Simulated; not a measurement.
Values are calculated unless marked as measured or tabulated.
Species: At+. Configuration: [Xe] 4f13.5 5d10 6s1 6p5.5 (fractional occupations, a model configuration).

Code: a radial shooting solver on a logarithmic mesh with Libxc functionals. Model: scalar-relativistic Kohn-Sham, PBE, spin-polarised, spherical densities, point nucleus; open shells are filled with parallel spins first (spin-orbit coupling, left out, can overturn this in heavy ions).

Energy parts (Ry):
total: -45726.9507
kinetic: 52280.1230
electron-nucleus: -114499.2770
Hartree: 17312.4365
exchange-correlation: -820.2332

Orbitals (lengths in bohr, moments of r in powers of bohr; r(max) is where P^2 peaks):
| orbital | occ. | eigenvalue (Ry) | <r^2> | r(max) |
|---|---|---|---|---|
| 1s up | 1 | -7053.460 | 0.0003248 | 0.009291 |
| 1s down | 1 | -7053.456 | 0.0003248 | 0.009291 |
| 2s up | 1 | -1280.103 | 0.004905 | 0.05430 |
| 2s down | 1 | -1280.099 | 0.004905 | 0.05430 |
| 2p up | 3 | -1088.554 | 0.004237 | 0.04556 |
| 2p down | 3 | -1088.551 | 0.004237 | 0.04556 |
| 3s up | 1 | -313.7189 | 0.03148 | 0.1532 |
| 3s down | 1 | -313.6821 | 0.03148 | 0.1532 |
| 3p up | 3 | -259.3977 | 0.03294 | 0.1542 |
| 3p down | 3 | -259.3596 | 0.03293 | 0.1542 |
| 3d up | 5 | -206.6335 | 0.02732 | 0.1257 |
| 3d down | 5 | -206.6038 | 0.02731 | 0.1257 |
| 4s up | 1 | -75.13926 | 0.1484 | 0.3431 |
| 4s down | 1 | -75.08100 | 0.1484 | 0.3431 |
| 4p up | 3 | -57.32296 | 0.1707 | 0.3633 |
| 4p down | 3 | -57.26711 | 0.1707 | 0.3633 |
| 4d up | 5 | -37.53359 | 0.1892 | 0.3679 |
| 4d down | 5 | -37.47850 | 0.1892 | 0.3679 |
| 4f up | 7 | -15.91290 | 0.2036 | 0.3264 |
| 4f down | 6.5 | -15.85462 | 0.2039 | 0.3265 |
| 5s up | 1 | -14.92352 | 0.6864 | 0.7326 |
| 5s down | 1 | -14.89759 | 0.6866 | 0.7330 |
| 5p up | 3 | -9.73308 | 0.8843 | 0.8146 |
| 5p down | 3 | -9.71018 | 0.8831 | 0.8150 |
| 5d up | 5 | -3.95760 | 1.384 | 0.9531 |
| 5d down | 5 | -3.92463 | 1.374 | 0.9525 |
| 6s up | 1 | -2.24866 | 3.923 | 1.675 |
| 6s down | 0 | -2.16750 | 3.955 | 1.671 |
| 6p up | 3 | -1.19884 | 6.329 | 2.054 |
| 6p down | 2.5 | -1.12983 | 6.545 | 2.070 |

The highest occupied level is 6p down at -15.372 eV. The configuration is held as typed, so some empty levels lie below it. The density falls to 0.001 e/bohr^3 at r = 4.34 bohr. Summed over all electrons, <r^2> = 66.27 bohr^2, which gives a Langevin (diamagnetic) susceptibility term of -52.5 x 10^-6 cm^3/mol.

The calculation behind this took 0.42 s on one thread (processor not recorded).
